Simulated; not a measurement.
Geometry optimisation of C₃₃H₃₆, a nanocrystal cut from hexagonal diamond.

```yaml
crystal:
  periodic: [false, false, false]
  atoms:
    - {symbol: C, position_ang: [-0.179510, -3.010910, -0.597890]}
    - {symbol: C, position_ang: [-1.419730, -2.277560, -0.093250]}
    - {symbol: C, position_ang: [-0.187700, -2.960400, 2.025990]}
    - {symbol: C, position_ang: [-1.427050, -2.274560, 1.451880]}
    - {symbol: C, position_ang: [-1.415150, -0.818980, -2.168510]}
    - {symbol: C, position_ang: [-1.434520, -0.829240, -0.627700]}
    - {symbol: C, position_ang: [-2.682130, -0.092140, -0.094720]}
    - {symbol: C, position_ang: [-1.441210, -0.830670, 1.945800]}
    - {symbol: C, position_ang: [-2.684320, -0.097300, 1.450450]}
    - {symbol: C, position_ang: [-2.696880, 1.348120, -0.601470]}
    - {symbol: C, position_ang: [-2.659470, 1.319680, 2.022140]}
    - {symbol: C, position_ang: [1.056710, -2.276370, -0.086270]}
    - {symbol: C, position_ang: [1.053860, -2.272000, 1.460070]}
    - {symbol: C, position_ang: [1.096960, -0.801150, -2.168360]}
    - {symbol: C, position_ang: [-0.168160, -0.098920, -2.671900]}
    - {symbol: C, position_ang: [1.078640, -0.828060, -0.619070]}
    - {symbol: C, position_ang: [-0.180860, -0.104430, -0.106040]}
    - {symbol: C, position_ang: [1.059970, -0.828840, 1.957740]}
    - {symbol: C, position_ang: [-0.188250, -0.107820, 1.440170]}
    - {symbol: C, position_ang: [-0.144090, 1.348210, -2.169810]}
    - {symbol: C, position_ang: [-0.177980, 1.347570, -0.620920]}
    - {symbol: C, position_ang: [-1.443430, 2.052930, -0.089450]}
    - {symbol: C, position_ang: [-0.189190, 1.334070, 1.956120]}
    - {symbol: C, position_ang: [-1.441820, 2.049560, 1.456920]}
    - {symbol: C, position_ang: [2.320450, -0.076900, -2.726330]}
    - {symbol: C, position_ang: [2.312010, -0.090460, -0.069080]}
    - {symbol: C, position_ang: [2.304860, -0.092240, 1.473500]}
    - {symbol: C, position_ang: [2.332850, 1.345700, -2.177790]}
    - {symbol: C, position_ang: [1.094810, 2.045260, -2.727640]}
    - {symbol: C, position_ang: [2.313500, 1.335960, -0.630870]}
    - {symbol: C, position_ang: [1.076680, 2.048090, -0.071040]}
    - {symbol: C, position_ang: [2.286360, 1.322230, 2.042910]}
    - {symbol: C, position_ang: [1.070730, 2.044390, 1.471660]}
    - {symbol: H, position_ang: [-0.180120, -4.044250, -0.250630]}
    - {symbol: H, position_ang: [-0.173930, -3.062400, -1.684500]}
    - {symbol: H, position_ang: [-2.316170, -2.787480, -0.465280]}
    - {symbol: H, position_ang: [-0.185650, -4.028310, 1.806830]}
    - {symbol: H, position_ang: [-0.190610, -2.859800, 3.114590]}
    - {symbol: H, position_ang: [-2.323670, -2.784950, 1.821510]}
    - {symbol: H, position_ang: [-1.434980, -1.834540, -2.565860]}
    - {symbol: H, position_ang: [-2.304060, -0.329150, -2.567710]}
    - {symbol: H, position_ang: [-3.571680, -0.614040, -0.467110]}
    - {symbol: H, position_ang: [-1.437370, -0.827480, 3.042590]}
    - {symbol: H, position_ang: [-3.574390, -0.618970, 1.819820]}
    - {symbol: H, position_ang: [-2.738140, 1.376870, -1.688320]}
    - {symbol: H, position_ang: [-3.592930, 1.864730, -0.256890]}
    - {symbol: H, position_ang: [-3.582900, 1.854440, 1.799820]}
    - {symbol: H, position_ang: [-2.575040, 1.268370, 3.110690]}
    - {symbol: H, position_ang: [1.955360, -2.787590, -0.450980]}
    - {symbol: H, position_ang: [1.949770, -2.779300, 1.836090]}
    - {symbol: H, position_ang: [1.117600, -1.823040, -2.558990]}
    - {symbol: H, position_ang: [-0.169680, -0.100670, -3.768640]}
    - {symbol: H, position_ang: [1.046830, -0.826770, 3.054510]}
    - {symbol: H, position_ang: [-1.018900, 1.875900, -2.560740]}
    - {symbol: H, position_ang: [-1.437040, 3.086250, -0.456160]}
    - {symbol: H, position_ang: [-0.194490, 1.323040, 3.052840]}
    - {symbol: H, position_ang: [-1.433500, 3.079570, 1.831020]}
    - {symbol: H, position_ang: [2.254050, -0.047470, -3.817280]}
    - {symbol: H, position_ang: [3.238780, -0.609380, -2.476680]}
    - {symbol: H, position_ang: [3.213020, -0.611300, -0.403880]}
    - {symbol: H, position_ang: [3.192150, -0.618170, 1.844050]}
    - {symbol: H, position_ang: [3.230990, 1.864040, -2.529720]}
    - {symbol: H, position_ang: [1.087160, 1.972200, -3.818300]}
    - {symbol: H, position_ang: [1.092350, 3.106760, -2.478950]}
    - {symbol: H, position_ang: [3.210930, 1.853580, -0.281530]}
    - {symbol: H, position_ang: [1.076000, 3.088620, -0.406770]}
    - {symbol: H, position_ang: [2.206740, 1.277080, 3.131940]}
    - {symbol: H, position_ang: [3.208780, 1.854640, 1.809650]}
    - {symbol: H, position_ang: [1.057780, 3.076110, 1.841710]}
basis:
  gaussian: {orbitals: def2-SVP, fitting: {mean_field: def2-universal-jkfit}}
hamiltonian: {xc: pbe, dispersion: d4}
scf: {lower_state_search: "off"}
output: {orbitals: {seedname: orbitals}}
relax: {f_tol: 0.03, max_steps: 70}
```

```sh
$ dft run in.yaml --threads 2 --pin off --events-out ev --progress --plain --max-ram 20480MiB --backend cuda --devices 0, --max-vram 18GiB
```

Output, abridged:

```
Functional definition: PBE
mean field -34740.56640267 eV, -1276.6922672966 hartree, gradient 5.7e-6 eV, S^2 0.000000; 0 other end points of the search recorded, 0 dependent functions left out
relax step   1: F+E_penalty+E_count = -34744.64249141 eV  Δ(F+E_penalty+E_count) = +0.000e0 eV  max|allowed force component| = 9.334e-1 eV/Å  Δτ_max = 0.0000 Å  (20 SCF iters, accepted)
mean field -34740.93701754 eV, -1276.7058871418 hartree, gradient 4.1e-6 eV, S^2 0.000000; 0 other end points of the search recorded, 0 dependent functions left out
relax step   2: F+E_penalty+E_count = -34744.96421410 eV  Δ(F+E_penalty+E_count) = -3.217e-1 eV  max|allowed force component| = 3.142e-1 eV/Å  Δτ_max = 0.0499 Å  (19 SCF iters, accepted)
mean field -34741.00440455 eV, -1276.7083635686 hartree, gradient 3.9e-6 eV, S^2 0.000000; 0 other end points of the search recorded, 0 dependent functions left out
relax step   3: F+E_penalty+E_count = -34745.00635959 eV  Δ(F+E_penalty+E_count) = -4.215e-2 eV  max|allowed force component| = 1.842e-2 eV/Å  Δτ_max = 0.0207 Å  (20 SCF iters, accepted)
Total energy: -34745.00642014 eV, -1276.8554349289 hartree
Atom 0 at    -0.180675    -3.029644    -0.607341 Å, force    -0.002029    -0.009133    -0.002725 eV/Å
Atom 1 at    -1.429592    -2.298574    -0.093793 Å, force     0.003365     0.015653     0.003787 eV/Å
Atom 2 at    -0.188420    -2.987919     2.045928 Å, force     0.000444    -0.014596    -0.008707 eV/Å
Atom 3 at    -1.436408    -2.293699     1.478000 Å, force     0.005538     0.005108    -0.002387 eV/Å
Atom 4 at    -1.424160    -0.824335    -2.191338 Å, force     0.012362     0.007233    -0.000001 eV/Å
Atom 5 at    -1.454107    -0.840363    -0.636054 Å, force    -0.005139    -0.003568    -0.002177 eV/Å
Atom 6 at    -2.705297    -0.089781    -0.095594 Å, force     0.014769    -0.005359     0.004185 eV/Å
Atom 7 at    -1.459034    -0.841103     1.970310 Å, force    -0.002806    -0.001316    -0.003029 eV/Å
Atom 8 at    -2.705607    -0.096217     1.476195 Å, force     0.007205     0.002630    -0.001885 eV/Å
Atom 9 at    -2.714054     1.356687    -0.610918 Å, force    -0.008908     0.003536    -0.002742 eV/Å
Atom 10 at    -2.683717     1.332401     2.042377 Å, force    -0.012284     0.007737    -0.007907 eV/Å
Atom 11 at     1.064471    -2.297336    -0.088723 Å, force    -0.004164     0.018424    -0.001850 eV/Å
Atom 12 at     1.061027    -2.290680     1.484913 Å, force    -0.005472     0.004830     0.002440 eV/Å
Atom 13 at     1.106309    -0.806585    -2.202060 Å, force    -0.012504     0.013874     0.001170 eV/Å
Atom 14 at    -0.174419    -0.102923    -2.702926 Å, force    -0.011747    -0.006283    -0.001411 eV/Å
Atom 15 at     1.094256    -0.840092    -0.627297 Å, force     0.004162    -0.002166     0.005204 eV/Å
Atom 16 at    -0.183003    -0.105794    -0.108192 Å, force     0.005784     0.003766     0.000888 eV/Å
Atom 17 at     1.075192    -0.838733     1.981313 Å, force     0.001109    -0.003949    -0.006519 eV/Å
Atom 18 at    -0.189980    -0.108540     1.479127 Å, force    -0.000445    -0.000168    -0.004679 eV/Å
Atom 19 at    -0.144289     1.358688    -2.203826 Å, force     0.006734    -0.017819     0.001389 eV/Å
Atom 20 at    -0.180417     1.366885    -0.629085 Å, force     0.000518     0.004748     0.005144 eV/Å
Atom 21 at    -1.457921     2.069938    -0.092271 Å, force     0.014405    -0.012997    -0.001309 eV/Å
Atom 22 at    -0.190593     1.352830     1.979549 Å, force    -0.003351     0.003310    -0.006902 eV/Å
Atom 23 at    -1.454981     2.065554     1.481376 Å, force     0.001271    -0.007751     0.002607 eV/Å
Atom 24 at     2.341408    -0.080996    -2.752625 Å, force     0.003023    -0.003554     0.001726 eV/Å
Atom 25 at     2.331753    -0.088674    -0.068679 Å, force    -0.017123    -0.003450    -0.000837 eV/Å
Atom 26 at     2.323372    -0.091122     1.497453 Å, force    -0.003444    -0.000402     0.001524 eV/Å
Atom 27 at     2.350124     1.355558    -2.211962 Å, force    -0.002554    -0.000939    -0.001488 eV/Å
Atom 28 at     1.101831     2.065256    -2.754379 Å, force    -0.002008     0.003771     0.001837 eV/Å
Atom 29 at     2.332275     1.346530    -0.642441 Å, force     0.005528     0.003444     0.000364 eV/Å
Atom 30 at     1.088465     2.064001    -0.070417 Å, force    -0.011987    -0.013766    -0.001053 eV/Å
Atom 31 at     2.306983     1.334117     2.062235 Å, force     0.012204     0.007061    -0.003241 eV/Å
Atom 32 at     1.081042     2.059839     1.495723 Å, force    -0.002139    -0.002781     0.001564 eV/Å
Atom 33 at    -0.180590    -4.086801    -0.276114 Å, force     0.000013     0.000005     0.010882 eV/Å
Atom 34 at    -0.176976    -3.077804    -1.712717 Å, force     0.000863     0.001673    -0.007618 eV/Å
Atom 35 at    -2.342854    -2.809742    -0.469526 Å, force     0.011858    -0.000978     0.006166 eV/Å
Atom 36 at    -0.187027    -4.070963     1.811036 Å, force     0.000671    -0.003651     0.000424 eV/Å
Atom 37 at    -0.191139    -2.911648     3.154111 Å, force    -0.000626    -0.000676     0.009635 eV/Å
Atom 38 at    -2.350553    -2.806497     1.845539 Å, force     0.004339     0.000249     0.004669 eV/Å
Atom 39 at    -1.448269    -1.856972    -2.594776 Å, force    -0.002208     0.004987    -0.009795 eV/Å
Atom 40 at    -2.330385    -0.329691    -2.596018 Å, force     0.003200    -0.004498    -0.009776 eV/Å
Atom 41 at    -3.604194    -0.625845    -0.471268 Å, force     0.005104     0.010743     0.005891 eV/Å
Atom 42 at    -1.451563    -0.835869     3.084036 Å, force    -0.005092    -0.002944    -0.000944 eV/Å
Atom 43 at    -3.606850    -0.631348     1.843775 Å, force     0.002463     0.003753     0.004474 eV/Å
Atom 44 at    -2.753007     1.382550    -1.716355 Å, force     0.001318     0.000174    -0.007596 eV/Å
Atom 45 at    -3.629919     1.885481    -0.280990 Å, force    -0.000288    -0.000110     0.010465 eV/Å
Atom 46 at    -3.620986     1.874555     1.806252 Å, force    -0.002807     0.002312    -0.000313 eV/Å
Atom 47 at    -2.619876     1.293321     3.150659 Å, force    -0.000409    -0.000488     0.009769 eV/Å
Atom 48 at     1.980730    -2.808636    -0.456867 Å, force    -0.010311    -0.003775     0.004974 eV/Å
Atom 49 at     1.974413    -2.800837     1.858018 Å, force    -0.004616    -0.000286     0.003968 eV/Å
Atom 50 at     1.110681    -1.847989    -2.586564 Å, force     0.000145     0.008088    -0.007195 eV/Å
Atom 51 at    -0.173355    -0.103186    -3.815160 Å, force     0.004632     0.002513    -0.007285 eV/Å
Atom 52 at     1.058376    -0.836484     3.094921 Å, force     0.004895    -0.002583    -0.000668 eV/Å
Atom 53 at    -1.043860     1.882455    -2.589605 Å, force     0.007002    -0.004084    -0.007131 eV/Å
Atom 54 at    -1.442667     3.118647    -0.461662 Å, force    -0.008562    -0.006915     0.004774 eV/Å
Atom 55 at    -0.197856     1.338493     3.093172 Å, force     0.000280     0.005536    -0.000757 eV/Å
Atom 56 at    -1.440663     3.112099     1.853239 Å, force    -0.002684    -0.003891     0.003884 eV/Å
Atom 57 at     2.302099    -0.068540    -3.863145 Å, force    -0.000118     0.002322    -0.004376 eV/Å
Atom 58 at     3.271418    -0.619989    -2.483060 Å, force     0.006373    -0.006039     0.002356 eV/Å
Atom 59 at     3.241862    -0.621999    -0.410021 Å, force    -0.009195     0.013058     0.001079 eV/Å
Atom 60 at     3.221402    -0.630480     1.866391 Å, force    -0.001266     0.004223     0.005281 eV/Å
Atom 61 at     3.262094     1.882010    -2.562055 Å, force    -0.003478    -0.002134    -0.005413 eV/Å
Atom 62 at     1.093748     2.023596    -3.864863 Å, force     0.002009    -0.001157    -0.004122 eV/Å
Atom 63 at     1.099520     3.140498    -2.486137 Å, force    -0.002016     0.008377     0.002322 eV/Å
Atom 64 at     3.241471     1.871918    -0.289050 Å, force    -0.006348    -0.003662    -0.003698 eV/Å
Atom 65 at     1.081496     3.118420    -0.413059 Å, force     0.006919    -0.014536     0.001202 eV/Å
Atom 66 at     2.245552     1.299514     3.170909 Å, force    -0.000915    -0.000468     0.007277 eV/Å
Atom 67 at     3.243550     1.874876     1.818959 Å, force     0.005426     0.003010    -0.001045 eV/Å
Atom 68 at     1.062327     3.107672     1.863393 Å, force     0.003110    -0.003280     0.005264 eV/Å
Dipole moment:     0.014582     0.008394    -0.015450 e Å
Checks for a lower state left out: stability, starts, cluster_reference, orbital_swaps, neighbouring_geometries, increment
```

Run time 18 s (2 threads of AMD EPYC 7R13 on a shared host and a share (18 GiB) of an NVIDIA H100 80GB HBM3), peak host memory 1.2 GiB.

Single mean-field runs in def2-SVP are fitted with def2-universal-jkfit.
